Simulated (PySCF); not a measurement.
Choosing a molecule for a target property.

Each SMILES stands for a single optimised conformer of the isolated species, non-relativistic unless stated; the electronic structure was computed with PySCF and density fitting.

Dipoles, sizes and rotational constants follow the conformer. The torsions of the flexible species, by atom-mapped SMILES:
- `[CH:1]#[C:2][CH2:3][C:4]([CH3:5])=[O:6]`: C2–C3–C4–C5 -48°
- `[CH2:1]=[CH:2][O:3][SiH:4]([CH2:5][Cl:6])[CH2:7][Cl:8]`: C1–C2–O3–Si4 -4°, C2–O3–Si4–C5 178°, O3–Si4–C5–Cl6 61°, O3–Si4–C7–Cl8 179°
- `[O:1]=[CH:2][c:3]1[cH:4][c:5]([F:6])[cH:7][n:8][n:9]1`: O1–C2–C3–C4 0°

(1) Wanted: electronic spatial extent ⟨r²⟩ about the centre of nuclear charge between 560 bohr² and 1000 bohr² (PBE0/def2-SVPD) and static isotropic polarisability below 70 au (PBE0/def2-SVPD), at GFN2-xTB geometries. Which candidate meets both?
A. `O=Cc1cc(F)cnn1`
B. `C#CCC(C)=O`
C. `C=CO[SiH](CCl)CCl`
D. `[SiH3][SiH2][SiH3]`
E. `FC1=CC=C[Si@]1(F)Cl`
F. `C[C+]1OCCO1`

(2) Wanted: smallest rotational constant below 0.96 GHz (GFN2-xTB) and HOMO–LUMO gap below 6 eV (PBE0/def2-SVPD), at GFN2-xTB geometries. Which candidate meets both?
A. `C#CCC(C)=O`
B. `C=CO[SiH](CCl)CCl`
C. `c1(ccc(F)o1)F`
D. `O1CCO[C+]1C`
E. `O=Cc1cc(F)cnn1`
F. `F[Si@@]1(Cl)C(F)=CC=C1`

(3) Wanted: lowest triplet excitation (Tamm–Dancoff) below 3.9 eV (TDA PBE0/def2-SVPD) and lowest singlet excitation below 3.4 eV (TDDFT PBE0/def2-SVPD), at GFN2-xTB geometries. Which candidate meets both?
A. `[SiH3][SiH2][SiH3]`
B. `Fc1ccc(F)o1`
C. `O=Cc1cc(F)cnn1`
D. `C[C+]1OCCO1`
E. `FC1=CC=C[Si@]1(F)Cl`
F. `C#CCC(C)=O`

(4) Wanted: HOMO energy below -6.9 eV (PBE0/def2-SVPD) and dipole moment above 1 D (PBE0/def2-SVPD), at GFN2-xTB geometries. Which candidate meets both?
A. `Fc1ccc(F)o1`
B. `Cc1ccco1`
C. `FC1=CC=C[Si@]1(F)Cl`
D. `[SiH3][SiH2][SiH3]`

Answers

(1) B. Computed values:
| species | electronic spatial extent ⟨r²⟩ about the centre of nuclear charge | static isotropic polarisability |
| --- | --- | --- |
| C[C+]1OCCO1 | 503 bohr² | 47.5 au |
| C#CCC(C)=O | 620 bohr² | 60.0 au |
| [SiH3][SiH2][SiH3] | 747 bohr² | 91.0 au |
| O=Cc1cc(F)cnn1 | 1131 bohr² | 73.2 au |
| FC1=CC=C[Si@]1(F)Cl | 1215 bohr² | 78.3 au |
| C=CO[SiH](CCl)CCl | 1970 bohr² | 103.8 au |

(2) E. Computed values:
| species | smallest rotational constant | HOMO–LUMO gap |
| --- | --- | --- |
| C=CO[SiH](CCl)CCl | 0.558 GHz | 7.18 eV |
| O=Cc1cc(F)cnn1 | 0.915 GHz | 4.59 eV |
| F[Si@@]1(Cl)C(F)=CC=C1 | 1.010 GHz | 4.69 eV |
| c1(ccc(F)o1)F | 1.631 GHz | 6.88 eV |
| C#CCC(C)=O | 1.988 GHz | 6.62 eV |
| O1CCO[C+]1C | 2.523 GHz | 7.88 eV |

(3) C. Computed values:
```csv
species,lowest triplet excitation (Tamm–Dancoff),lowest singlet excitation
FC1=CC=C[Si@]1(F)Cl,2.18 eV,3.72 eV
O=Cc1cc(F)cnn1,2.79 eV,3.08 eV
C#CCC(C)=O,3.84 eV,4.44 eV
Fc1ccc(F)o1,4.01 eV,6.09 eV
C[C+]1OCCO1,5.53 eV,6.76 eV
[SiH3][SiH2][SiH3],5.88 eV,6.99 eV
```

(4) C. Computed values:
```
            species  HOMO energy  dipole moment
 [SiH3][SiH2][SiH3]     -8.38 eV         0.12 D
FC1=CC=C[Si@]1(F)Cl     -7.05 eV         2.62 D
        Fc1ccc(F)o1     -6.77 eV         1.86 D
           Cc1ccco1     -6.32 eV         0.65 D
```

Timing: 8 timed runs behind this (TDDFT PBE0/def2-SVPD; inputs of 9 to 16 atoms) took 9.1 s to 1.8 min of wall time each (median 28 s), on one thread of various Arm Neoverse and Intel Xeon processors (where recorded). Some hosts were shared with other jobs.
